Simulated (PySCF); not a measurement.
La(Cp)(CN)2: one run

La(Cp)(CN)2 (singlet). PySCF 2.14.0, RKS PBE0, La lcecp-1-SVP with ECP46, C def2-SVP, H def2-SVP, N def2-SVP; non-relativistic Hamiltonian with scalar-relativistic core potentials where named; density fitting; no spin-orbit coupling. The geometry is an unrelaxed template.

```python
mol = gto.M(atom='''
La     0.00000     0.00000     0.00000
C      0.00000     1.21000     2.39130
C     -1.15080     0.37390     2.39130
C     -0.71120    -0.97890     2.39130
C      0.71120    -0.97890     2.39130
C      1.15080     0.37390     2.39130
H      0.00000     2.30000     2.44130
H     -2.18740     0.71070     2.44130
H     -1.35190    -1.86070     2.44130
H      1.35190    -1.86070     2.44130
H      2.18740     0.71070     2.44130
C      1.89860     0.00000    -1.69630
N      2.77100     0.00000    -2.47590
C     -1.89860     0.00000    -1.69630
N     -2.77100     0.00000    -2.47590''',
    basis={'La': 'lcecp-1-SVP', 'C': 'def2-SVP', 'H': 'def2-SVP', 'N': 'def2-SVP'},
    ecp={'La': 'lcecp-1-SVP'},
    charge=0, spin=0)
mf = dft.RKS(mol, xc='PBE0')
mf.grids.atom_grid = (50, 194)  # f atoms: unpruned, at least (60, 302)
mf = mf.density_fit()  # fitting sets: La AutoAux, C def2-universal-JKFIT, H def2-universal-JKFIT, N def2-universal-JKFIT
mf.conv_tol = 1e-08; mf.max_cycle = 55
mf.kernel(dm0)  # dm0: free metal ions and neutral atoms
```

Run from Python with OMP_NUM_THREADS=4; the lines above give its settings. Where DIIS fails, smearing, a level shift and second-order steps follow.
It took 3.3 s on 4 threads of AMD EPYC 9R45 96-Core Processor (Zen 5), with other jobs on the host, peak memory 1.2 GiB.

Where do the frontier levels lie, over both spins?

HOMO -7.94 eV, LUMO -2.84 eV. The large-core potential holds the 4f shell empty.

What are the Mulliken charges and spins?


```csv
atom,charge (e),spin (e)
La1,1.256,0.000
C2,-0.137,0.000
C3,-0.102,0.000
C4,-0.125,0.000
C5,-0.125,0.000
C6,-0.102,0.000
H7,0.082,0.000
H8,0.086,0.000
H9,0.083,0.000
H10,0.083,0.000
H11,0.086,0.000
C12,-0.379,0.000
N13,-0.164,0.000
C14,-0.379,0.000
N15,-0.164,0.000
```
